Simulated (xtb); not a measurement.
Relaxation of Pb2Cl2 (start arrangement: twisted). Method: GFN2-xTB as run in xtb.

```bash
xtb start.xyz --gfn 2 --chrg 0 --uhf 0 --ohess vtight --cycles 600 --iterations 500
```

```xyz
4

Pb     0.133003    -1.485541    -0.765762
Pb     1.035354     0.427218     1.247574
Cl    -0.250598    -0.322871    -2.921343
Cl    -0.917758     1.381194     2.439531
```

Output:

```
   -------------------------------------------------
          |                Calculation Setup                |
           -------------------------------------------------

          program call               : xtb start.xyz --gfn 2 --chrg 0 --uhf 0 --ohess vtight --cycles 600 --iterations 500
          coordinate file            : start.xyz


           -------------------------------------------------
          |                 G F N 2 - x T B                 |
           -------------------------------------------------

        Reference                      10.1021/acs.jctc.8b01176
      * Hamiltonian:
        H0-scaling (s, p, d)           1.850000    2.230000    2.230000
        zeta-weighting                 0.500000
      * Dispersion:
        s8                             2.700000
        a1                             0.520000
        a2                             5.000000
        s9                             5.000000
      * Repulsion:
        kExp                           1.500000    1.000000
        rExp                           1.000000
      * Coulomb:
        alpha                          2.000000
        third order                    shell-resolved
        anisotropic                    true
        a3                             3.000000
        a5                             4.000000
        cn-shift                       1.200000
        cn-exp                         4.000000
        max-rad                        5.000000


          ...................................................
          :                      SETUP                      :
          :.................................................:
          :  # basis functions                  28          :
          :  # atomic orbitals                  26          :
          :  # shells                           10          :
          :  # electrons                        22          :
          :  max. iterations                   500          :
          :  Hamiltonian                  GFN2-xTB          :
          :  restarted?                      false          :
          :  GBSA solvation                  false          :
          :  PC potential                    false          :
          :  electronic temp.          300.0000000     K    :
          :  accuracy                    1.0000000          :
          :  -> integral cutoff          0.2500000E+02      :
          :  -> integral neglect         0.1000000E-07      :
          :  -> SCF convergence          0.1000000E-05 Eh   :
          :  -> wf. convergence          0.1000000E-03 e    :
          :  Broyden damping             0.4000000          :
          :  net charge                          0          :
          :  unpaired electrons                  0          :
          ...................................................

 iter      E             dE          RMSdq      gap      omega  full diag
   1    -13.7574108 -0.137574E+02  0.321E+01    0.82       0.0  T
   2    -13.7756928 -0.182820E-01  0.171E+01    0.82       1.0  T
   3    -13.7757057 -0.129126E-04  0.254E+00    0.82       1.0  T
   4    -13.7760643 -0.358563E-03  0.565E-01    0.82       1.0  T
   5    -13.7760911 -0.268673E-04  0.336E-01    0.82       1.0  T
   6    -13.7761045 -0.133307E-04  0.432E-02    0.82       1.2  T
   7    -13.7761065 -0.207066E-05  0.231E-02    0.82       2.2  T
   8    -13.7761070 -0.451811E-06  0.732E-03    0.82       6.8  T
   9    -13.7761070 -0.150523E-07  0.850E-04    0.82      58.8  T
  10    -13.7761070 -0.344416E-09  0.386E-04    0.82     129.7  T

   *** convergence criteria satisfied after 10 iterations ***

         #    Occupation            Energy/Eh            Energy/eV
      -------------------------------------------------------------
         1        2.0000           -1.0239472             -27.8630
       ...           ...                  ...                  ...
         5        2.0000           -0.4272550             -11.6262
         6        2.0000           -0.4217367             -11.4760
         7        2.0000           -0.4103098             -11.1651
         8        2.0000           -0.4081840             -11.1073
         9        2.0000           -0.4079935             -11.1021
        10        2.0000           -0.4041450             -10.9973
        11        2.0000           -0.3323003              -9.0424 (HOMO)
        12        0.0000           -0.3019950              -8.2177 (LUMO)
        13                         -0.2984512              -8.1213
        14                         -0.1437341              -3.9112
        15                         -0.1054374              -2.8691
        16                          0.0288489               0.7850
       ...                                ...                  ...
        26                          0.0845804               2.3016
      -------------------------------------------------------------
[...]
        11        2.0000           -0.3340412              -9.0897 (HOMO)
        12        0.0000           -0.3073827              -8.3643 (LUMO)
        13                         -0.2739984              -7.4559
        14                         -0.1664918              -4.5305
        15                         -0.1469040              -3.9975
        16                         -0.1056723              -2.8755
        17                          0.0686444               1.8679
        18                          0.0688955               1.8747
        19                          0.0689878               1.8773
        20                          0.0692005               1.8830
        21                          0.0693853               1.8881
        22                          0.0694236               1.8891
       ...                                ...                  ...
        26                          0.0815565               2.2193
      -------------------------------------------------------------
                  HL-Gap            0.0266585 Eh            0.7254 eV
             Fermi-level           -0.3207119 Eh           -8.7270 eV
Molecule has the following symmetry elements: (C2)
It seems to be the C2 point group

     #   Z          covCN         q      C6AA      α(0)
     1  82 Pb       1.492     0.479   449.588    44.869
     2  82 Pb       1.492     0.479   449.588    44.869
     3  17 Cl       0.835    -0.479   114.901    16.398
     4  17 Cl       0.835    -0.479   114.901    16.398

 Mol. C6AA /au·bohr⁶  :       4016.638517
 Mol. C8AA /au·bohr⁸  :     446820.258908
 Mol. α(0) /au        :        122.535095


Wiberg/Mayer (AO) data.
largest (>0.10) Wiberg bond orders for each atom

 ---------------------------------------------------------------------------
     #   Z sym  total        # sym  WBO       # sym  WBO       # sym  WBO
 ---------------------------------------------------------------------------
     1  82 Pb   1.845 --     2 Pb   0.950     3 Cl   0.863
     2  82 Pb   1.845 --     1 Pb   0.950     4 Cl   0.863
     3  17 Cl   0.895 --     1 Pb   0.863
     4  17 Cl   0.895 --     2 Pb   0.863
 ---------------------------------------------------------------------------

Topologies differ in total number of bonds
Writing topology from bond orders to xtbtopo.mol

molecular dipole:
                 x           y           z       tot (Debye)
 q only:        0.951      -0.862       0.374
   full:        0.948      -0.860       0.373       3.388
molecular quadrupole (traceless):
                xx          xy          yy          xz          yz          zz
 q only:        1.037      -1.984      13.928      20.856      11.731     -14.965
  q+dip:       -1.129      -0.609      14.221      22.360      15.423     -13.092
   full:        2.637      -3.349      14.661      21.323       9.925     -17.298

           -------------------------------------------------
          |                Geometry Summary                 |
           -------------------------------------------------

      molecular mass/u    :      485.3396913
   center of mass at/Å    :        0.1859848      -0.1686838       0.0730913
  moments of inertia/u·Å² :        0.3510785E+03   0.1512118E+04   0.1797078E+04
rotational constants/cm⁻¹ :        0.4801670E-01   0.1114836E-01   0.9380580E-02

           -------------------------------------------------
          |               Frequency Printout                |
           -------------------------------------------------
 projected vibrational frequencies (cm⁻¹)
eigval :       -0.00    -0.00    -0.00     0.00     0.00     0.00
eigval :       13.22    36.05    62.49   104.76   258.00   261.84
 reduced masses (amu)
   1: 74.63   2:162.40   3:147.38   4:194.32   5:172.17   6:178.48   7: 58.10   8: 65.11
   9: 91.40  10:191.45  11: 60.41  12: 60.16
 IR intensities (km·mol⁻¹)
   1:  0.73   2:  0.06   3:  0.52   4:  0.17   5:  0.08   6:  0.16   7: 12.96   8: 12.18
   9:  0.55  10:  0.00  11: 39.65  12:  1.43
 Raman intensities (Ä⁴*amu⁻¹)
   1:  0.00   2:  0.00   3:  0.00   4:  0.00   5:  0.00   6:  0.00   7:  0.00   8:  0.00
   9:  0.00  10:  0.00  11:  0.00  12:  0.00
 output can be read by thermo (or use thermo option).
 writing <g98.out> molden fake output.
 recommended (thermochemical) frequency scaling factor: 1.0
           -------------------------------------------------
          |             Thermodynamic Functions             |
           -------------------------------------------------

c2  symmetry found (for desy threshold:  0.10E+00) used in thermo

          ...................................................
          :                      SETUP                      :
          :.................................................:
          :  # frequencies                           6      :
          :  # imaginary freq.                       0      :
          :  linear?                             false      :
          :  only rotor calc.                    false      :
          :  symmetry                               c2      :
          :  rotational number                       2      :
          :  scaling factor                  1.0000000      :
          :  rotor cutoff                   50.0000000 cm⁻¹ :
          :  imag. cutoff                  -20.0000000 cm⁻¹ :
          :.................................................:

    mode    ω/cm⁻¹     T·S(HO)/kcal·mol⁻¹    T·S(FR)/kcal·mol⁻¹   T·S(vib)
   ------------------------------------------------------------------------
       1     13.22    -2.22293 (  0.49%)    -1.45022 ( 99.51%)    -1.45399
       2     36.05    -1.62944 ( 21.27%)    -1.15335 ( 78.73%)    -1.25463
       3     62.49    -1.30495 ( 70.93%)    -0.99041 ( 29.07%)    -1.21353
       4    104.76    -1.00290 ( 95.07%)    -0.83739 (  4.93%)    -0.99474
       5    258.00    -0.49948 ( 99.86%)    -0.57042 (  0.14%)    -0.49958
       6    261.84    -0.49179 ( 99.87%)    -0.56605 (  0.13%)    -0.49189
   ------------------------------------------------------------------------

   temp. (K)  partition function   enthalpy   heat capacity  entropy
                                   cal/mol     cal/K/mol   cal/K/mol   J/K/mol
 298.15  VIB  0.192E+04             2672.471      9.279     19.817
         ROT  0.118E+07              888.752      2.981     30.764
         INT  0.226E+10             3561.224     12.260     50.582
         TR   0.103E+29             1481.254      4.968     44.407
         TOT                        5042.4777    17.2277    94.9882   397.4307

       T/K    H(0)-H(T)+PV         H(T)/Eh          T*S/Eh         G(T)/Eh
   ------------------------------------------------------------------------
    298.15    0.803570E-02    0.971327E-02    0.451320E-01   -0.354187E-01
   ------------------------------------------------------------------------

         :::::::::::::::::::::::::::::::::::::::::::::::::::::
         ::                  THERMODYNAMIC                  ::
         :::::::::::::::::::::::::::::::::::::::::::::::::::::
         :: total free energy         -13.833377495565 Eh   ::
         ::.................................................::
         :: total energy              -13.797958797434 Eh   ::
         :: zero point energy           0.001677567846 Eh   ::
         :: G(RRHO) w/o ZPVE           -0.037096265977 Eh   ::
         :: G(RRHO) contrib.           -0.035418698131 Eh   ::
         :::::::::::::::::::::::::::::::::::::::::::::::::::::

optimized geometry written to: xtbopt.xyz


           -------------------------------------------------
          | TOTAL ENERGY              -13.797958797434 Eh   |
          | TOTAL ENTHALPY            -13.788245529924 Eh   |
          | TOTAL FREE ENERGY         -13.833377495565 Eh   |
          | GRADIENT NORM               0.000339117208 Eh/α |
          | HOMO-LUMO GAP               0.725414917815 eV   |
           -------------------------------------------------
```

xtb reports convergence, with a residual gradient norm of 0.00034 Eh/bohr. All six frequencies are real, but the lowest is only 13 cm⁻¹, so the geometry is only loosely fixed along that mode.
